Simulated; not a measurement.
`C[SiH2][NH][ZnH]` + `O/C=N/CF` → `O/C=[N]/[ZnH]` + `C[SiH2]NCF`  (formal exchange of groups at a Zn–N bond)

Calculated with an electronic-structure code (gas phase, PBE0-D4/def2-TZVP geometries, no zero-point term in ΔE). CBS: MP2 limit from def2 TZ/QZ plus the TZ coupled-cluster correction, frozen cores. Double bonds are as drawn, so ΔE can hold a change between cis and trans. Scalar relativity is left out up to krypton. Each species was taken in one conformer, which may not be the lowest.

| species | MP2/def2-TZVPP energy (Eh) |
| --- | --- |
| `C[SiH2][NH][ZnH]` | -2164.24812 |
| `O/C=N/CF` | -307.94405 |
| `O/C=[N]/[ZnH]` | -1947.89455 |
| `C[SiH2]NCF` | -524.29414 |

Task: Work out ΔE.

Result: ΔE = (-1947.89455) + (-524.29414) − (-2164.24812) − (-307.94405) = 0.00348 Eh = +2.2 kcal/mol. CCSD(T)/CBS gives +2.9 kcal/mol.

Largest T1 diagnostic among the species: 0.017.

From PBE to PBE0 (25 % exact exchange), in def2-TZVPP and without D4, ΔE moves by +0.8 kcal/mol.

Wall-clock times of runs on species here: CCSD(T)/def2-TZVPP single point (2 runs), 2.3 to 4.9 min each. They ran on 2 to 4 threads of Arm Neoverse V1. Shared hosts; development build.
